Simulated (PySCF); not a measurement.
**Ge(SnH3)4: computed shieldings and shifts**

Ge(SnH3)4, GeH12Sn4, point group C1.

Geometry:
```csv
atom,x (Å),y (Å),z (Å)
Ge1,-0.004,-0.021,-0.005
Sn2,-0.179,-2.421,1.011
Sn3,2.425,0.887,0.317
Sn4,-1.671,1.570,1.232
Sn5,-0.582,-0.052,-2.551
H6,1.080,-3.417,0.405
H7,-0.046,-2.340,2.719
H8,-1.688,-3.126,0.605
H9,3.539,-0.054,-0.586
H10,2.517,2.514,-0.218
H11,2.862,0.824,1.975
H12,-3.024,0.685,1.805
H13,-0.895,2.315,2.568
H14,-2.224,2.792,0.163
H15,-2.235,-0.451,-2.778
H16,0.384,-1.205,-3.375
H17,-0.288,1.498,-3.225
```

GIAO calculations in PySCF 2.14.0 with density-fitted response routines on the PBE0-D3(BJ)/def2-SVP structure: isolated species, scalar relativity only through the core potential, equivalent atoms averaged; basis pcSseg-1 (pcSseg-2 on Ge, def2-TZVP on Sn).

Q: Give the isotropic shieldings (ppm) with B3LYP, PBE, PBE0.

A: 
```
                                      atoms                    environment  B3LYP    PBE   PBE0
                                        Ge1       germanium bonded to 4 Sn   1725   1720   1818
H6/H7/H8/H9/H10/H11/H12/H13/H14/H15/H16/H17  hydrogen on a Sn bonded to Ge  26.79  26.43  26.63
                         HOMO–LUMO gap (eV)                              –   5.85   4.59   6.34
```

Q: And the chemical shifts, against references computed in the same way?

A: 
| atoms | nucleus, reference | B3LYP | PBE | PBE0 |
| --- | --- | --- | --- | --- |
| H6/H7/H8/H9/H10/H11/H12/H13/H14/H15/H16/H17 | ¹H, TMS | 4.59 | 4.77 | 4.64 |

Q: Which part of the shielding of Ge1 depends on the functional?

A: Diamagnetic: B3LYP 2760, PBE 2760, PBE0 2759 ppm; paramagnetic: B3LYP -1035, PBE -1040, PBE0 -941 ppm. The diamagnetic part, set mainly by inner electrons, hardly moves; the paramagnetic part goes with low-lying magnetically allowed excitations and carries the spread.

Sn is described by an effective core potential, so it has no shielding of its own here; spin–orbit effects on the atoms bonded to it, which can be large, are absent, and the values of these neighbours are rough. Relativistic effects, spin–orbit coupling among them, are left out; they matter for Ge and for the light atoms bonded to it.

Timing: 3 timed runs behind this (inputs of 17 atoms) needed 4.6 to 6.7 min of wall time each, on one thread of Intel Xeon at 2.5 GHz. The hosts were shared, so the times are rough.
